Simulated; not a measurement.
The astatine ion At76+, configuration [He] 2s2 2p5. Calculated with a radial shooting solver on a logarithmic mesh with Libxc functionals: Dirac Kohn-Sham, exchange-only PBE, spin-unpolarised, spherical densities, finite nucleus; open shells fill j = l - 1/2 first; Fermi nuclear charge, rms radius 5.5391 fm.

Radial electron density D(r) = 4 pi r^2 rho(r):

```
   r/bohr * D(r) (the largest magnitude, 120, reaches the edge; | marks zero)
 0.001663 |            *
 0.001999 |                *
 0.002403 |                    *
 0.002911 |                         *
   0.0035 |                              *
  0.00424 |                                    *
 0.005097 |                                          *
 0.006127 |                                               *
 0.007423 |                                                    *
 0.008923 |                                                      *
  0.01081 |                                                      *
    0.013 |                                                    *
  0.01562 |                                                *
  0.01893 |                                           *
  0.02275 |                                         *
  0.02757 |                                          *
  0.03314 |                                              *
  0.03983 |                                                  *
  0.04826 |                                                   *
  0.05801 |                                               *
  0.07029 |                                   *
  0.08449 |                      *
   0.1016 |          *
   0.1231 |   *
   0.1479 |*
   0.1792 *
   0.2154 *
```

D(r) has 2 maxima, at r = 0.00974, 0.0460 bohr, and minima at 0.0241 bohr, inside which lie 2.25 electrons.

Run time: the run behind this needed 0.03 s of wall time on one thread (processor not recorded).
